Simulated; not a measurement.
## Molecular dynamics of Cl2FGeH

input.yaml

```yaml
crystal:
  periodic: [false, false, false]
  atoms:
    - { symbol: Ge, position_ang: [0.008147, 0.0, -0.055347] }
    - { symbol: F, position_ang: [-0.029105, 0.0, 1.696517] }
    - { symbol: H, position_ang: [1.477494, 0.0, -0.522501] }
    - { symbol: Cl, position_ang: [-1.043068, 1.767911, -0.716734] }
    - { symbol: Cl, position_ang: [-1.043068, -1.767911, -0.716734] }
basis:
  gaussian: { orbitals: def2-SVP }
hamiltonian:
  xc: revpbe
md:
  timestep: 0.5
  n_steps: 100
  ensemble: nve
  temperature: 300.0
  initial_velocities: maxwell_boltzmann
  seed: 883439
```

Command:

```bash
$ dft run input.yaml --threads 1 --pin off --max-ram 2048MiB --backend cpu --events-out ev --progress --plain --runs-dir out
```

It starts from a relaxed structure.

Output, in part (one step line in 4, the closing report, with atoms numbered from 0):

```
md step     0: t =     0.00 fs  T =   300.0 K  F+E_penalty+E_count = -84272.79594068 eV  E_kin = 0.116334 eV  conserved = -84272.67960669 eV  (26 SCF iters)
md step     4: t =     2.00 fs  T =   282.2 K  F+E_penalty+E_count = -84272.78898060 eV  E_kin = 0.109423 eV  conserved = -84272.67955789 eV  (26 SCF iters)
md step     8: t =     4.00 fs  T =   253.0 K  F+E_penalty+E_count = -84272.77762743 eV  E_kin = 0.098120 eV  conserved = -84272.67950766 eV  (26 SCF iters)
md step    12: t =     6.00 fs  T =   240.9 K  F+E_penalty+E_count = -84272.77293876 eV  E_kin = 0.093402 eV  conserved = -84272.67953642 eV  (27 SCF iters)
md step    16: t =     8.00 fs  T =   230.2 K  F+E_penalty+E_count = -84272.76884268 eV  E_kin = 0.089256 eV  conserved = -84272.67958643 eV  (27 SCF iters)
md step    20: t =    10.00 fs  T =   196.1 K  F+E_penalty+E_count = -84272.75558454 eV  E_kin = 0.076042 eV  conserved = -84272.67954261 eV  (27 SCF iters)
md step    24: t =    12.00 fs  T =   164.1 K  F+E_penalty+E_count = -84272.74309954 eV  E_kin = 0.063622 eV  conserved = -84272.67947769 eV  (19 SCF iters)
md step    28: t =    14.00 fs  T =   167.4 K  F+E_penalty+E_count = -84272.74445602 eV  E_kin = 0.064920 eV  conserved = -84272.67953560 eV  (23 SCF iters)
md step    32: t =    16.00 fs  T =   177.0 K  F+E_penalty+E_count = -84272.74820900 eV  E_kin = 0.068627 eV  conserved = -84272.67958205 eV  (26 SCF iters)
md step    36: t =    18.00 fs  T =   166.3 K  F+E_penalty+E_count = -84272.74403556 eV  E_kin = 0.064503 eV  conserved = -84272.67953269 eV  (26 SCF iters)
md step    40: t =    20.00 fs  T =   159.8 K  F+E_penalty+E_count = -84272.74147565 eV  E_kin = 0.061976 eV  conserved = -84272.67949952 eV  (22 SCF iters)
md step    44: t =    22.00 fs  T =   175.4 K  F+E_penalty+E_count = -84272.74756178 eV  E_kin = 0.068015 eV  conserved = -84272.67954657 eV  (27 SCF iters)
md step    48: t =    24.00 fs  T =   186.7 K  F+E_penalty+E_count = -84272.75198616 eV  E_kin = 0.072388 eV  conserved = -84272.67959859 eV  (27 SCF iters)
md step    52: t =    26.00 fs  T =   166.3 K  F+E_penalty+E_count = -84272.74402689 eV  E_kin = 0.064475 eV  conserved = -84272.67955178 eV  (27 SCF iters)
md step    56: t =    28.00 fs  T =   139.3 K  F+E_penalty+E_count = -84272.73351353 eV  E_kin = 0.054012 eV  conserved = -84272.67950151 eV  (25 SCF iters)
md step    60: t =    30.00 fs  T =   131.6 K  F+E_penalty+E_count = -84272.73058880 eV  E_kin = 0.051032 eV  conserved = -84272.67955696 eV  (27 SCF iters)
md step    64: t =    32.00 fs  T =   116.4 K  F+E_penalty+E_count = -84272.72470570 eV  E_kin = 0.045131 eV  conserved = -84272.67957462 eV  (27 SCF iters)
md step    68: t =    34.00 fs  T =    83.8 K  F+E_penalty+E_count = -84272.71199072 eV  E_kin = 0.032478 eV  conserved = -84272.67951292 eV  (19 SCF iters)
md step    72: t =    36.00 fs  T =    66.7 K  F+E_penalty+E_count = -84272.70533369 eV  E_kin = 0.025846 eV  conserved = -84272.67948758 eV  (19 SCF iters)
md step    76: t =    38.00 fs  T =    79.3 K  F+E_penalty+E_count = -84272.71030858 eV  E_kin = 0.030769 eV  conserved = -84272.67953974 eV  (20 SCF iters)
md step    80: t =    40.00 fs  T =    93.4 K  F+E_penalty+E_count = -84272.71577854 eV  E_kin = 0.036202 eV  conserved = -84272.67957658 eV  (27 SCF iters)
md step    84: t =    42.00 fs  T =    90.3 K  F+E_penalty+E_count = -84272.71455398 eV  E_kin = 0.035032 eV  conserved = -84272.67952157 eV  (26 SCF iters)
md step    88: t =    44.00 fs  T =    98.4 K  F+E_penalty+E_count = -84272.71768270 eV  E_kin = 0.038174 eV  conserved = -84272.67950823 eV  (27 SCF iters)
md step    92: t =    46.00 fs  T =   123.0 K  F+E_penalty+E_count = -84272.72730290 eV  E_kin = 0.047716 eV  conserved = -84272.67958688 eV  (25 SCF iters)
md step    96: t =    48.00 fs  T =   123.5 K  F+E_penalty+E_count = -84272.72749229 eV  E_kin = 0.047902 eV  conserved = -84272.67959011 eV  (25 SCF iters)
md step   100: t =    50.00 fs  T =    96.6 K  F+E_penalty+E_count = -84272.71699584 eV  E_kin = 0.037472 eV  conserved = -84272.67952412 eV  (26 SCF iters)
Total energy: -84272.71702955 eV, -3096.9652287367 hartree
Atom 0 at     0.020458     0.027852    -0.022662 Å, force     0.729580    -0.273071    -0.093525 eV/Å
Atom 1 at     0.029307    -0.151550     1.724175 Å, force    -0.126337     0.339647    -0.022937 eV/Å
Atom 2 at     1.534286     0.067994    -0.453793 Å, force    -0.498494     0.004149     0.076068 eV/Å
Atom 3 at    -1.076451     1.703639    -0.802363 Å, force    -0.029051     0.335755     0.198806 eV/Å
Atom 4 at    -1.067828    -1.681416    -0.714847 Å, force    -0.075698    -0.406480    -0.158410 eV/Å
Dipole moment:     0.273866     0.076753    -0.192251 e Å
```

The run went to its last step. The conserved energy stayed within 0.026 meV per atom of its start (net change 0.017 meV per atom), so the integration is sound. A run of 0.05 ps of so small a system gives no equilibrium averages.

The same pairs are bonded in the first frame and the last. Pairs count as bonded within 1.25 times the sum of covalent radii (0.12 Å more for H–H).

Last frame:

```xyz
5
Properties=species:S:1:pos:R:3
Ge 0.021 0.028 -0.023
F 0.029 -0.152 1.724
H 1.534 0.068 -0.454
Cl -1.077 1.704 -0.802
Cl -1.068 -1.681 -0.715
```

Run time: 3.1 min on 1 thread of Arm Neoverse V2 (shared host), peak memory 0.12 GiB.
